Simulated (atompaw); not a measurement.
## Scattering properties, PAW (atompaw) potential for Mn (Z = 25)

| Property | Result |
| --- | --- |
| Element | Mn (Z = 25) |
| Generator | atompaw 4.2.0.5 |
| Type | PAW |
| Functional | LDA (PW92) |
| Relativity | scalar-relativistic |
| Frozen core | [Ne] |
| Valence charge | 15 |
| Reference configuration | 3s2 3p6 3d5 4s2 4p0 |
| Partial waves | 3s (bound): rc 1.35 bohr; 4s (bound): rc 1.65 bohr; 3p (bound): rc 1.15 bohr; 4p (bound, empty): rc 1.80 bohr; 3d (bound): rc 1.35 bohr; 3d channel at 1.55 Ry: rc 1.35 bohr |
| Local potential | bessel scheme, radius 1.65 bohr |
| Core correction | smooth core density matched at 1.05 bohr |
| Augmentation charge | sinc compensation charge, radius 1.80 bohr; PAW radius 1.80 bohr; waves and projectors: custom polynom gramschmidtortho |

The phase is arctan(r·u′/u) with u = r·R(r), unwrapped; energies in Ry, scanned from -8 to 5 Ry. A pole is an energy at which the radial function vanishes at the test radius. The pseudo phase is shifted by a multiple of π to meet the all-electron one at the reference energy, and phase errors are pseudo minus all-electron; the curves can meet again beyond the range given. Levels narrower than the energy grid can be missing from the lists of poles.

Question: For each channel, where are the poles, and over which energies does the pseudopotential scatter like the atom?

Answer:

```tsv
channel	radius (bohr)	reference energy (Ry)	poles, all-electron	poles, pseudo	unbroken range about the reference energy with phases within 0.05 rad	phase error 1 Ry above the reference energy (rad)
s	1.81	-0.39	-6.07	-6.07	the whole range	-0.000
p	1.81	-0.11	-3.68	-3.68	the whole range	-0.000
d	1.81	-0.52	0.19	0.19	the whole range	+0.000
```

Phases in the p channel:

```csv
E (Ry),all-electron,pseudo
-8.00,1.348,1.348
-7.76,1.343,1.343
-7.52,1.337,1.337
-7.28,1.331,1.331
-7.04,1.324,1.324
-6.80,1.316,1.316
-6.56,1.307,1.306
-6.32,1.296,1.296
-6.08,1.283,1.283
-5.84,1.267,1.267
-5.60,1.247,1.247
-5.36,1.220,1.219
-5.12,1.180,1.179
-4.88,1.113,1.113
-4.64,0.979,0.979
-4.40,0.570,0.569
-4.16,-0.764,-0.764
-3.92,-1.392,-1.392
-3.68,-1.570,-1.570
-3.44,-1.651,-1.651
-3.20,-1.700,-1.700
-2.96,-1.734,-1.734
-2.72,-1.761,-1.761
-2.48,-1.783,-1.783
-2.24,-1.804,-1.804
-2.00,-1.823,-1.823
-1.76,-1.842,-1.842
-1.52,-1.861,-1.861
-1.28,-1.881,-1.881
-1.04,-1.902,-1.902
-0.80,-1.925,-1.925
-0.56,-1.951,-1.951
-0.32,-1.980,-1.980
-0.08,-2.012,-2.012
0.16,-2.050,-2.050
0.40,-2.095,-2.095
0.64,-2.148,-2.148
0.88,-2.214,-2.214
1.12,-2.295,-2.296
1.36,-2.398,-2.399
1.60,-2.529,-2.530
1.84,-2.696,-2.698
2.08,-2.902,-2.906
2.32,-3.142,-3.147
2.56,-3.393,-3.399
2.80,-3.627,-3.633
3.04,-3.824,-3.831
3.28,-3.982,-3.988
3.52,-4.106,-4.111
3.76,-4.202,-4.207
4.00,-4.279,-4.284
4.24,-4.341,-4.346
4.48,-4.392,-4.396
4.72,-4.434,-4.438
4.96,-4.470,-4.474
```

The atompaw run behind this took 6.7 s of wall time on one thread (processor not recorded).
